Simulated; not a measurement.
**Ligand exchange: C2H7ClGe + SiH3I → C2H10GeSi + ICl**

Species: C2H7ClGe `C[CH2][GeH2][Cl]`, singlet; SiH3I `[SiH3]I`, singlet; C2H10GeSi `C[CH2][GeH2][SiH3]`, singlet; ICl (iodine monochloride), singlet. The partners trade Cl for SiH3: Ge–Cl and I–SiH3 bonds give way to Ge–SiH3 and I–Cl.

Shapes, held fixed at every level: PBE0-D4/def2-TZVP. Flexible molecules stand in one conformer, not always the lowest. Programs: an electronic-structure code. Electronic energies: no zero-point or thermal term.

Q: Estimate ΔE of this reaction.

A: The highest level, CCSD(T)/def2-TZVPP, gives ΔE = +225.2 kJ/mol; the levels span +216.5 to +252.7. The column of differences is taken from that level and isn't an error. No measured value is set beside it here. For atoms past krypton def2 sets carry core potentials with scalar relativity. Relativity is left out for Ge unless named. Correlated rows may include outer-core shells of Ge, I, which these sets cover unevenly.

```tsv
level	kind	ΔE (kJ/mol)	less CCSD(T)/def2-TZVPP
HF/def2-TZVPP	Hartree–Fock	+252.7	+27.5
PBE0-D4/def2-TZVPP	global hybrid	+216.5	-8.7
wB97M-V/def2-TZVPP	range-separated hybrid	+223.9	-1.3
wB97X-V/def2-TZVPP	range-separated hybrid	+223.6	-1.6
B2PLYP/def2-TZVPP	double hybrid	+224.1	-1.1
MP2/def2-TZVPP	perturbation theory	+244.6	+19.4
CCSD/def2-TZVPP	coupled cluster or CI	+228.3	+3.1
CCSD(T)/def2-TZVPP	coupled cluster or CI	+225.2	0.0
```

Timing: 23 timed runs behind this (inputs of 2 to 14 atoms) took 1 s to 2.5 min of wall time each (median 4 s), on 2 to 4 threads of AMD EPYC 7R13 (where recorded), plus one NVIDIA H100 GPU for 5 of the runs. Some hosts and some GPUs were shared, so the times are rough. The program was a development build.
